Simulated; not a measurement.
`C[O][Al]([F])[SH]` + HBr → `C[O][Al]([SH])[Br]` + H–F  (ligand exchange at the Al–F bond)

Program: an electronic-structure code. Geometries: PBE0-D4/def2-TZVP. ΔE: electronic, gas phase. CCSD(T)/CBS is the MP2 limit (def2-TZVPP, def2-QZVPP) plus CCSD(T) − MP2 in def2-TZVPP, frozen cores. This one scheme is used for every species. For Br outer-core shells are correlated without core-valence functions, which leaves a few kJ/mol of doubt a bond. Scalar relativity is left out up to krypton. One conformer a species, not always the lowest.

`C[O][Al]([F])[SH]`:

Z-matrix (Å, degrees):
```
C
O 1 1.399
H 1 1.094 2 109.9
H 1 1.095 2 112.4 3 120.6
H 1 1.094 2 109.9 3 -118.7
Al 2 1.665 1 139.5 3 -120.9
S 6 2.160 2 118.8 1 -179.8
F 6 1.647 2 121.8 1 0.2
H 7 1.345 6 91.8 2 -180.0
```

HBr:

Z-matrix (Å, degrees):
```
Br
H 1 1.420
```

`C[O][Al]([SH])[Br]`:

Z-matrix (Å, degrees):
```
C
O 1 1.401
H 1 1.094 2 109.8
H 1 1.094 2 109.8 3 118.8
H 1 1.096 2 112.3 3 -120.6
Al 2 1.671 1 136.0 3 120.4
Br 6 2.246 2 120.8 1 0.2
S 6 2.162 2 119.6 1 -179.8
H 8 1.346 6 91.4 2 -0.0
```

H–F:

Z-matrix (Å, degrees):
```
F
H 1 0.920
```

```
             species  HF/def2-TZVPP energy (Eh)
 `C[O][Al]([F])[SH]`                 -854.24266
                 HBr                -2573.00153
`C[O][Al]([SH])[Br]`                -3327.17006
                 H–F                 -100.06520
```

Problem. Work out ΔE.

Solution. ΔE = (-3327.17006) + (-100.06520) − (-854.24266) − (-2573.00153) = 0.00893 Eh = +23.4 kJ/mol. CCSD(T)/CBS gives +14.6 kJ/mol.

Largest T1 diagnostic among the species: 0.012.

In def2-TZVPP, CCSD(T) changes the Hartree–Fock value by −4.7 kJ/mol (the triples alone add −2.0 kJ/mol) and MP2 changes it by −9.8 kJ/mol. The D4 term adds −7.1 kJ/mol with B3LYP and −4.0 kJ/mol with PBE0; it sums over pairs of atoms, weighted by their polarisabilities, and B3LYP, whose exchange is more repulsive, gets the larger term. From PBE to PBE0 (25 % exact exchange), in def2-TZVPP and without D4, ΔE moves by −4.5 kJ/mol.

B3LYP here is the variant with VWN-RPA as its local correlation; programs differ in this.

Wall times of runs on species here (2 to 9 atoms): CCSD(T)/def2-TZVPP single point (4 runs), 0.25 s to 3 min each on 2 to 4 threads, plus one NVIDIA H100 GPU for one of the runs; PBE0-D4/def2-TZVP vibrational analysis (3 runs), 1.2 s to 2.3 min each on 2 to 4 threads; CCSD(T)/def2-QZVPP single point (3 runs), 0.75 to 15 s each on 2 threads, plus one NVIDIA H100 GPU for one of the runs; PBE0-D4/def2-TZVP relaxation (4 runs), 0.76 to 45 s each on 2 to 4 threads, plus one NVIDIA H100 GPU for one of the runs. The processor was AMD EPYC 7R13 (where recorded). Some hosts and some GPUs were shared, so the times are rough. The program was a development build.
